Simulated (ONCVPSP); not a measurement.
**Ac (Z = 89): one change to an ONCV potential, before and after**

ONCVPSP 4.0.1 input, shortened (lines: element, Z, core and valence counts, functional; n l f; lmax; l rc ep ncon nbas qcut; lloc lpopt rc5 dvloc0; l nproj debl; icmod fcfact rcfact), LDA (Perdew-Wang 92), scalar-relativistic:

```
  Ac 89.00   13    4  -001012      upf
    1    0    2.00
    2    0    2.00
    2    1    6.00
    3    0    2.00
    3    1    6.00
    3    2   10.00
    4    0    2.00
    4    1    6.00
    4    2   10.00
    4    3   14.00
    5    0    2.00
    5    1    6.00
    5    2   10.00
    6    0    2.00
    6    1    6.00
    6    2    1.00
    7    0    1.00
    3
    0    2.55    0.00    3    6    4.60
    1    3.05    0.00    3    6    3.70
    2    4.00    0.00    4    9    4.60
    3    4.05    0.31    4    8    2.60
    4    5    2.50    2.00
    0    2    3.80
    1    2    1.60
    2    2    0.60
    3    3    3.50
    3    2.25    1.30
```

In the f channel the program set the typed energies aside and used -0.214, 3.286, 6.786 Ha.

All-electron outer shells of the reference configuration (LDA (PZ), scalar-relativistic, ld1.x):

```json
{"shell": "6s", "level (eV)": "-46.67", "outermost node (bohr)": "0.83", "outermost maximum (bohr)": "1.45"}
{"shell": "6p", "level (eV)": "-26.05", "outermost node (bohr)": "0.95", "outermost maximum (bohr)": "1.75"}
{"shell": "7s", "level (eV)": "-8.93", "outermost node (bohr)": "1.89", "outermost maximum (bohr)": "3.57"}
{"shell": "6d", "level (eV)": "-7.64", "outermost node (bohr)": "1.17", "outermost maximum (bohr)": "2.58"}
```

Change: local potential polynomial inside 2.35 bohr (lpopt 4, dvloc0 -1 Ha).

Cutoffs: the cutoffs (Ha) at which the residual kinetic energy of the hardest occupied pseudo-wave falls to 1 and 0.1 mHa per electron; they do not see the model core or the augmentation charge, which bear on the density cutoff. Errors are all-electron minus pseudo energies relative to the spin-unpolarised reference configuration.

**Question.** Predict the effect on cutoff, ghosts and configuration errors.

**Answer.** The potential gets neither clearly harder nor softer (7.2 Ha and 8.8 Ha → 7.2 Ha and 8.8 Ha); the bound ghost in f disappears; the errors of the 4 common tests hardly move; the range in which the s phases agree narrows (upper end 4.2 → 2.6). In the separable form a ghost depends on how the local part lies against the semilocal potential of the channel, so the choice of the local part can create or remove one.

| quantity | base | changed |
| --- | --- | --- |
| cutoff, loose | 7.2 Ha | 7.2 Ha |
| cutoff, tight | 8.8 Ha | 8.8 Ha |
| bound ghosts | f | none |
| GHOST(+) flags under 300 eV | f at 86.3 eV, f at 191.8 eV, f at 250.9 eV | f at 85.2 eV, s at 90.0 eV, f at 188.1 eV, f at 214.4 eV |
| error for 6s2 6p6 6d1 7s2, meV [ΔE -6.45 eV] | +1.0 | +1.0 |
| error for 6s2 6p6 6d1 7s0, meV [ΔE 11.52 eV] | -4.0 | -4.0 |
| error for 6s2 6p6 6d0 7s0, meV [ΔE 28.78 eV] | -3.3 | -3.4 |
| error for 5f1 6s2 6p6 6d0 7s1, meV [ΔE 2.39 eV] | +533 | +533 |
| s: phases at 2.59 bohr within 0.05 rad from the reference energy up to (Ha; the scan ends near 5) | 4.2 | 2.6 |
| p: phases at 3.10 bohr within 0.05 rad from the reference energy up to (Ha; the scan ends near 5) | 2.6 | 2.5 |
| d: phases at 4.06 bohr within 0.05 rad from the reference energy up to (Ha; the scan ends near 5) | 2.0 | 2.0 |
| f: phases at 4.10 bohr within 0.05 rad from the reference energy up to (Ha; the scan ends near 5) | -0.2 | -0.2 |
| rms error of d²Exc/dni dnj with the model core, mHa | 2.17 | 2.17 |

Base: The cutoffs count occupied waves only; projector 3 of the f channel, the hardest unoccupied one, needs 35 Ha at the loose tolerance. These tests converged, but a pseudo level misses the all-electron one widely, so the file describes the atom poorly there or has found another state: 5f1 6s2 6p6 6d0 7s1: 5f by 1.2 eV. Changed file: The cutoffs count occupied waves only; projector 3 of the f channel, the hardest unoccupied one, needs 35 Ha at the loose tolerance. These tests converged, but a pseudo level misses the all-electron one widely, so the file describes the atom poorly there or has found another state: 5f1 6s2 6p6 6d0 7s1: 5f by 1.2 eV. A true bound ghost makes a file unfit for plane-wave use even where its test errors are small: the radial tests pick states by their node count and pass the ghost by.

Of two timed runs behind this, the shorter needed 6.7 s of wall time and the longer 7.1 s, on one thread (processor not recorded).
